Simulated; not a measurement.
Reactions of `COB(N)O[SiH3]`.

Computed with an electronic-structure code on PBE0-D4/def2-TZVP structures; ΔE is electronic, products minus reactants. CCSD(T)/CBS is the MP2 limit (def2-TZVPP, def2-QZVPP) plus CCSD(T) − MP2 in def2-TZVPP, frozen cores. This one scheme is used for every species. DFT in def2-TZVPP. For Br outer-core shells are correlated without core-valence functions, which leaves a few kJ/mol of doubt a bond. Scalar relativity is left out up to krypton. Each species was taken in one conformer, which may not be the lowest.

```
                                                                                          reaction  CCSD(T)/CBS(def2) (eV)
                                                    `COB(N)O[SiH3]` + NH₃ → `NB(N)O[SiH3]` + CH₃OH                       ?
                                                     `COB(N)O[SiH3]` + H–F → `COB(N)F` + `O[SiH3]`                       ?
                                                     `COB(N)O[SiH3]` + H₂O → `COB(O)O[SiH3]` + NH₃                   -0.20
                              `COB(N)O[SiH3]` + `[NH2][Zn][OH]` → `COB(N)O` + `[NH2][Zn][O][SiH3]`                   -0.21
                                                        `COB(N)O[SiH3]` + H₂ → `NBO[SiH3]` + CH₃OH                    0.97
                                                   `COB(N)O[SiH3]` + HCl → `NB(Cl)O[SiH3]` + CH₃OH                    0.35
                                   `COB(N)O[SiH3]` + `C=C=C(C)Cl` → `C=C=C([SiH3])Cl` + `COB(N)OC`                    1.56
                                       `COB(N)O[SiH3]` + `CCC(N)=O` → `NB(N)O[SiH3]` + `CCC(=O)OC`                       ?
                                                   `COB(N)O[SiH3]` + HBr → `NB(Br)O[SiH3]` + CH₃OH                    0.31
`COB(N)O[SiH3]` + `[OH][Al]([O][SiH3])[O][SiH3]` → `[SiH3][O][Al]([O][SiH3])[O][SiH3]` + `COB(N)O`                   -0.20
```

Q: Fill in the missing values. (Best estimate.)

A: the program gave: `COB(N)O[SiH3]` + NH₃ → `NB(N)O[SiH3]` + CH₃OH: +0.39 eV; `COB(N)O[SiH3]` + H–F → `COB(N)F` + `O[SiH3]`: -0.17 eV; `COB(N)O[SiH3]` + `CCC(N)=O` → `NB(N)O[SiH3]` + `CCC(=O)OC`: +0.19 eV.

Largest T1 diagnostic: 0.017, for `[NH2][Zn][OH]`.

Wall times of runs on species here (2 to 16 atoms): PBE0-D4/def2-TZVPP single point (25 runs), 0.05 to 6.5 s each on 2 to 8 threads, plus one NVIDIA H100 GPU for 3 of the runs; CCSD(T)/def2-TZVPP single point (23 runs), 0.1 s to 5.1 min each on 2 to 8 threads, plus one NVIDIA H100 GPU for 6 of the runs; MP2/def2-QZVPP single point (15 runs), 3.4 to 38 s each on 2 to 8 threads, plus one NVIDIA H100 GPU for 4 of the runs; PBE0-D4/def2-TZVP vibrational analysis (21 runs), 0.15 s to 3.4 min each on 2 to 8 threads, plus one NVIDIA H100 GPU for 2 of the runs. They ran on various AMD EPYC and Arm Neoverse processors (where recorded). Some hosts and some GPUs were shared, so the times are rough. The program was a development build.
